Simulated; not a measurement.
Spin states of MnO ([O]=[Mn]). Each multiplicity (4, 6, 8) was relaxed separately from this start (or a copy with other small noise):

```xyz
2

Mn     0.0621    -0.0239    -0.7922
O     -0.0621     0.0239     0.7922
```

Charge 0. Energies are electronic, without zero-point terms. Only these multiplicities were tried. The multiplicity alone is fixed; the spatial state is the one that the search reached.

**Question.** Give the order of the spin states from PBE0/def2-TZVP (unrestricted).

**Answer.** Sextet < octet < quartet. The sextet lies lowest; the octet follows 28.4 kcal/mol above it.

```
state    ΔE (kcal/mol)   <S²>  point group     bonding  Hessian
-------  -------------  -----  -----------  ----------  -------
quartet           32.1   4.81          C∞v  same bonds  minimum
sextet             0.0   8.86          C∞v  same bonds  minimum
octet             28.4  15.75          C∞v  same bonds  minimum
```

- quartet: Distances (Å): Mn1–O2 1.592.
- sextet: Bonds (Å): Mn1–O2 1.624.
- octet: Bonds (Å): Mn1–O2 1.941.

quartet: <S²> is 4.81 against 3.75 for a pure state, so the energy is that of a mixture of spin states.
sextet: <S²> is 8.86 against 8.75 for a pure state.
